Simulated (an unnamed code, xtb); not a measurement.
Relative energy of two structures of C5H6GaN

We compare I, a singlet given by its coordinates, with II, a singlet given by its coordinates. Both are isolated molecules in the gas phase, relaxed with B3LYP/def2-SVP.

I (Å):

```
atom    x (Å)    y (Å)    z (Å)
   C  -0.9018   2.3242  -3.4166
   C  -0.5878   1.7542  -2.1105
   C  -0.2742   1.3802  -0.9900
   C  -0.0481   0.6715   0.2588
   C   1.3260   0.4036   0.6261
  Ga  -1.0653  -0.8524  -0.6754
   N   2.4170   0.1517   0.9334
   H  -0.4646   1.7224  -4.2295
   H  -0.5049   3.3493  -3.5029
   H  -1.9908   2.3687  -3.5786
   H  -0.6217   1.0852   1.1013
   H  -0.1995  -1.8231  -1.5344
   H  -2.6147  -0.8079  -0.4770
```

Close contacts (Å): C1–C2 1.46, C2–C3 1.22, C3–C4 1.45, C3–Ga6 2.39, C4–C5 1.45, C4–Ga6 2.06, C5–N7 1.16, C1–H8 1.10, C1–H9 1.10, C1–H10 1.10, C4–H11 1.10, Ga6–H12 1.56, Ga6–H13 1.56.

II (Å):

```xyz
13

C    -2.0627    3.9161   -3.0774
C    -1.7696    2.7837   -2.7257
C    -0.3548    0.8169   -0.4100
C     0.4024   -0.5081   -0.1889
C     1.4639   -0.7200   -1.1785
Ga   -1.2944    1.0054   -2.1589
N     2.2852   -0.8473   -1.9866
H    -2.3216    4.9117   -3.3914
H    -1.7214   -0.2184   -3.0390
H    -1.1209    0.9275    0.3785
H     0.3273    1.6739   -0.2878
H    -0.2833   -1.3708   -0.2449
H     0.8633   -0.5458    0.8140
```

Close contacts (Å): C1–C2 1.22, C2–Ga6 1.93, C3–C4 1.54, C3–Ga6 1.99, C4–C5 1.47, C5–N7 1.16, C1–H8 1.08, C3–H10 1.10, C3–H11 1.10, C4–H12 1.10, C4–H13 1.10, Ga6–H9 1.57.

Task: Which of the two would you expect CCSD(T)/def2-SVP + ΔMP2/def2-TZVPP electronic energies to favour?

Result: Structure II; the calculation gives E(II) − E(I) = −7.6 kcal/mol.

The same difference at several levels:

```json
{"level": "B3LYP/def2-SVP", "geometry": "B3LYP/def2-SVP", "E(II) − E(I) (kcal/mol)": "−2.4", "departure from the last row (kcal/mol)": "+5.2", "job, with rough time for the two": "optimisation, 3.4 min"}
{"level": "HF/def2-SVP", "geometry": "B3LYP/def2-SVP", "E(II) − E(I) (kcal/mol)": "−8.2", "departure from the last row (kcal/mol)": "−0.6", "job, with rough time for the two": "part of the CCSD(T) run"}
{"level": "MP2/def2-SVP", "geometry": "B3LYP/def2-SVP", "E(II) − E(I) (kcal/mol)": "−4.8", "departure from the last row (kcal/mol)": "+2.8", "job, with rough time for the two": "part of the CCSD(T) run"}
{"level": "CCSD(T)/def2-SVP", "geometry": "B3LYP/def2-SVP", "E(II) − E(I) (kcal/mol)": "−6.0", "departure from the last row (kcal/mol)": "+1.6", "job, with rough time for the two": "single point"}
{"level": "CCSD(T)/def2-SVP + ΔMP2/def2-TZVPP", "geometry": "B3LYP/def2-SVP", "E(II) − E(I) (kcal/mol)": "−7.6", "departure from the last row (kcal/mol)": "", "job, with rough time for the two": "single point, 79 s"}
```

None of the levels shown reverses the order. The largest departure from CCSD(T)/def2-SVP + ΔMP2/def2-TZVPP is that of B3LYP/def2-SVP, 5.2 kcal/mol. Levels run at GFN2-xTB geometries aren't shown. The last row adds to CCSD(T) the change of the MP2 difference between the two basis sets, here −1.6 kcal/mol.

With thermal terms from frequencies at re-optimised GFN2-xTB minima (ideal gas, soft modes damped towards free rotors, one conformer each, 298.15 K, 1 atm): on the last row, ΔE + ΔZPE = −4.9, ΔH = −5.5, ΔG = −3.4 kcal/mol.

The correlated steps freeze 15 core orbitals; the filled d shell of Ga is correlated, in a basis made for valence electrons. Run with the unnamed code, xtb 6.7.1; the last row on 4 threads of Arm Neoverse V1 on a shared host.

Wall times with 13 atoms in the input: unnamed code (10 runs), 0.26 s to 2.1 min each. They ran on 4 threads of Arm Neoverse V1. Each time covers all that its run computed. The machines were shared, and the unnamed code was a development build.
